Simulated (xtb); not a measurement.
Someone meant to run GFN2-xTB in xtb on C$_{3}$H$_{9}$O$_{2}$Si (SMILES CO[Si](C)OC), doublet, at a GFN2-xTB geometry, atoms displaced at random by about 0.06 Å a coordinate.

Here is a job for xtb.
```
$ xtb mol.xyz --gfn 2 --chrg 0 --uhf 1 --hess --json

# file mol.xyz
15

C     -2.21084038    -0.90854508    -0.30514563
O     -0.89478897    -0.80428489    -0.31006097
Si     0.05769473     0.23973473     0.54213658
C     -0.43306088     2.16572800     0.15548717
O      1.64033300     0.07991616    -0.04936275
C      2.21363178    -1.15997812    -0.37418424
H     -2.78947522    -0.00823002    -0.53484441
H     -2.52698635    -1.75036656    -1.09113454
H     -2.69011526    -1.24014648     0.64303912
H     -0.34203063     2.38131874    -0.89692442
H     -1.39046989     2.30174110     0.49877836
H      0.36302594     2.72096029     0.69706321
H      2.99330029    -0.81945941    -1.06879903
H      1.57080608    -1.65837504    -0.90119946
H      2.68173511    -1.51579986     0.38119174
```

Output, abridged:

```
   ID    Z sym.   atoms
    1    6 C      1, 4, 6
    2    8 O      2, 5
    3   14 Si     3
    4    1 H      7-15

           -------------------------------------------------
          |                Calculation Setup                |
           -------------------------------------------------

           -------------------------------------------------
          |                 G F N 2 - x T B                 |
           -------------------------------------------------

          ...................................................
          :                      SETUP                      :
          :.................................................:
          :  # basis functions                  39          :
          :  # atomic orbitals                  38          :
          :  # shells                           22          :
          :  # electrons                        37          :
          :  max. iterations                   250          :
          :  Hamiltonian                  GFN2-xTB          :
          :  restarted?                      false          :
          :  GBSA solvation                  false          :
          :  PC potential                    false          :
          :  electronic temp.          300.0000000     K    :
          :  accuracy                    1.0000000          :
          :  -> integral cutoff          0.2500000E+02      :
          :  -> integral neglect         0.1000000E-07      :
          :  -> SCF convergence          0.1000000E-05 Eh   :
          :  -> wf. convergence          0.1000000E-03 e    :
          :  Broyden damping             0.4000000          :
          :  net charge                          0          :
          :  unpaired electrons                  1          :
          ...................................................

 iter      E             dE          RMSdq      gap      omega  full diag
   1    -21.0423571 -0.210424E+02  0.648E+00    3.83       0.0  T
   2    -21.0765173 -0.341602E-01  0.384E+00    3.88       1.0  T
   3    -21.0785162 -0.199891E-02  0.104E+00    4.03       1.0  T
   4    -21.0789294 -0.413234E-03  0.413E-01    4.06       1.0  T
   5    -21.0789947 -0.652732E-04  0.146E-01    4.06       1.0  T
   6    -21.0790060 -0.113451E-04  0.645E-02    4.05       1.0  T
   7    -21.0790072 -0.116946E-05  0.328E-02    4.06       1.0  T
   8    -21.0790072 -0.510996E-08  0.205E-02    4.06       1.3  T
[...]
         :: total energy             -20.831381783619 Eh    ::
[...]
       4    266.13    -0.48336 ( 99.88%)    -0.56116 (  0.12%)    -0.48345
   ------------------------------------------------------------------------

   temp. (K)  partition function   enthalpy   heat capacity  entropy
                                   cal/mol     cal/K/mol   cal/K/mol   J/K/mol
 298.15  VIB   13.1                 2367.615     17.724     13.039
         ROT  0.257E+06              888.752      2.981     27.737
         INT  0.337E+07             3256.367     20.705     40.776
         TR   0.104E+28             1481.254      4.968     39.851
         TOT                        4737.6214    25.6733    80.6270   337.3435

       T/K    H(0)-H(T)+PV         H(T)/Eh          T*S/Eh         G(T)/Eh
   ------------------------------------------------------------------------
    298.15    0.754988E-02    0.126398E+00    0.383085E-01    0.880894E-01
   ------------------------------------------------------------------------

         :::::::::::::::::::::::::::::::::::::::::::::::::::::
         ::                  THERMODYNAMIC                  ::
         :::::::::::::::::::::::::::::::::::::::::::::::::::::
         :: total free energy         -20.743292352205 Eh   ::
         ::.................................................::
         :: total energy              -20.831381783784 Eh   ::
         :: zero point energy           0.118848055810 Eh   ::
         :: G(RRHO) w/o ZPVE           -0.030758624230 Eh   ::
         :: G(RRHO) contrib.            0.088089431579 Eh   ::
         :::::::::::::::::::::::::::::::::::::::::::::::::::::
imag cut-off (cm-1) :    5.00
 found            5  significant imaginary frequencies
 writing imag mode distorted coords to xtbhess.xyz
 for further optimization.

           -------------------------------------------------
          | TOTAL ENERGY              -20.831381783784 Eh   |
          | TOTAL ENTHALPY            -20.704983847769 Eh   |
          | TOTAL FREE ENERGY         -20.743292352205 Eh   |
          | GRADIENT NORM               0.259411744284 Eh/α |
          | HOMO-LUMO GAP               4.056928734433 eV   |
           -------------------------------------------------
########################################################################
[WARNING] Runtime exception occurred
-1- hessian_numhess: Hessian on incompletely optimized geometry!
########################################################################

normal termination of xtb
```

Question: Diagnose this run.

Answer: --hess was run on a geometry that wasn't optimised. The run ends without an error, but with the wrong result: -20.83138 Eh against -20.88185 Eh for the correct input (31.67 kcal/mol). Signs: gap 4.06 eV in place of 4.24 eV; gradient norm 0.259 Eh/bohr in place of 0.001 Eh/bohr. Mend: use --ohess.
```diff
-$ xtb mol.xyz --gfn 2 --chrg 0 --uhf 1 --hess --json
+$ xtb mol.xyz --gfn 2 --chrg 0 --uhf 1 --ohess --json
```
